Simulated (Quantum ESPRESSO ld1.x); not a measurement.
The numbers below are computed, except where a source is named.
Valence configurations of Cf (all share [Rn]). Code: ld1.x of Quantum ESPRESSO 7.5. Model: scalar-relativistic Kohn-Sham, LDA (Slater exchange, Perdew-Wang correlation), spin-polarised, spherical densities, point nucleus; open shells are filled with parallel spins first. Energies are relative to 5f10 7s2; eigenvalues in eV for spin up.

valence,E (eV),moment (Bohr magnetons),e(5f),e(6d),e(7p),e(7s)
5f10 7s2,0.000,4,-5.120,-,-,-4.265
5f9.5 6d0.5 7s2,1.308,5,-7.325,-1.728,-,-4.729
5f10 7s1 7p1,2.855,6,-6.766,-,-1.951,-5.629
5f10 6d0.5 7s1.5,1.397,5,-4.895,-1.158,-,-4.393
5f9.5 7s2 7p0.5,1.687,5,-8.630,-,-1.631,-5.420
5f8.5 7s2 7p1.5,9.063,7,-15.961,-,-2.698,-7.511
5f9 6d1 7s2,3.214,6,-9.495,-2.310,-,-5.094
5f10 6d1 7s1,2.588,6,-4.668,-1.205,-,-4.491
5f9 7s2 7p1,4.683,6,-12.250,-,-2.188,-6.492

NIST lists [Rn] 5f10 7s2 as the ground configuration; this level of theory agrees among the configurations tried. The energies are those of spherical high-spin densities, not of single terms. No valid solution was reached for [Rn] 5f11 7s1.

Time and hardware: 10 timed runs behind this (1 unconverged or failed) lasted 1 to 5.5 s of wall time each (median 1.2 s), on one thread (processor not recorded).
